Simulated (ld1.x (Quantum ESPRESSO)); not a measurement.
## Scattering properties, RRKJ potential for Pu (Z = 94)

* Element: plutonium
* Generator: ld1.x (Quantum ESPRESSO) 7.5
* Type: norm-conserving RRKJ (Kleinman–Bylander form)
* Functional: BP86
* Relativity: scalar-relativistic
* Frozen core: [Xe] 4f14 5d10
* Valence charge: 16
* Reference configuration: 5f6 6s2 6p6 6d1 7s1 7p0
* Partial waves: 6s (bound): rc 2.10 bohr; 6p (bound): rc 2.90 bohr; 5f (bound): rc 1.40 bohr; 6d (bound): rc 3.90 bohr
* Local potential: the d channel
* Core correction: a·sin(br)/r model core inside 1.30 bohr

Occupied shells without a wave of their own: 7s. They enter only through the test configuration that unscreens the potential, and ld1.x also counts them in the model core charge.

The phase is arctan(r·u′/u) with u = r·R(r), unwrapped; energies in Ry, scanned from -6 to 5 Ry. A pole is an energy at which the radial function vanishes at the test radius. The pseudo phase is shifted by a multiple of π to meet the all-electron one at the reference energy, and phase errors are pseudo minus all-electron; the curves can meet again beyond the range given. Levels narrower than the energy grid can be missing from the lists of poles.

```tsv
channel	radius (bohr)	reference energy (Ry)	poles, all-electron	poles, pseudo	unbroken range about the reference energy with phases within 0.05 rad	phase error 1 Ry above the reference energy (rad)
s	4.26	-3.57	0.34, 3.70	0.11, 2.21	below -0.7	+0.000
p	4.26	-1.62	-1.60, 1.20, 4.92	-1.60, 1.09, 4.37	below -0.1	-0.002
d	4.26	-0.09	0.19, 2.66	0.19, 2.62	below 3.8	+0.010
f	4.26	-0.12	-0.10, 1.85, 4.89	-0.10, 1.91	below 0.7	+0.075
```

The potential misses its own reference levels by up to 0.7 eV. ld1.x takes every shell without a wave as core, so the model core holds the 7s electrons as well and exchange and correlation see them twice. This cancels in the reference configuration, but the file is broken for other ones, and its errors say nothing about a proper core correction.

Phases in the p channel:

```json
{"E (Ry)": "-6.00", "all-electron": "1.472", "pseudo": "1.472"}
{"E (Ry)": "-5.48", "all-electron": "1.468", "pseudo": "1.468"}
{"E (Ry)": "-4.96", "all-electron": "1.462", "pseudo": "1.462"}
{"E (Ry)": "-4.44", "all-electron": "1.455", "pseudo": "1.455"}
{"E (Ry)": "-3.92", "all-electron": "1.447", "pseudo": "1.447"}
{"E (Ry)": "-3.40", "all-electron": "1.437", "pseudo": "1.437"}
{"E (Ry)": "-2.88", "all-electron": "1.423", "pseudo": "1.423"}
{"E (Ry)": "-2.36", "all-electron": "1.404", "pseudo": "1.404"}
{"E (Ry)": "-1.84", "all-electron": "1.363", "pseudo": "1.363"}
{"E (Ry)": "-1.32", "all-electron": "-1.776", "pseudo": "-1.776"}
{"E (Ry)": "-0.80", "all-electron": "-1.863", "pseudo": "-1.863"}
{"E (Ry)": "-0.28", "all-electron": "-2.107", "pseudo": "-2.116"}
{"E (Ry)": "0.24", "all-electron": "-3.876", "pseudo": "-3.971"}
{"E (Ry)": "0.76", "all-electron": "-4.583", "pseudo": "-4.610"}
{"E (Ry)": "1.28", "all-electron": "-4.729", "pseudo": "-4.755"}
{"E (Ry)": "1.80", "all-electron": "-4.827", "pseudo": "-4.877"}
{"E (Ry)": "2.32", "all-electron": "-4.990", "pseudo": "-5.243"}
{"E (Ry)": "2.84", "all-electron": "-6.154", "pseudo": "-7.384"}
{"E (Ry)": "3.36", "all-electron": "-7.580", "pseudo": "-7.716"}
{"E (Ry)": "3.88", "all-electron": "-7.747", "pseudo": "-7.806"}
{"E (Ry)": "4.40", "all-electron": "-7.812", "pseudo": "-7.857"}
{"E (Ry)": "4.92", "all-electron": "-7.854", "pseudo": "-7.902"}
```

Run time: the run behind this took 13 s of wall time on one thread (processor not recorded).
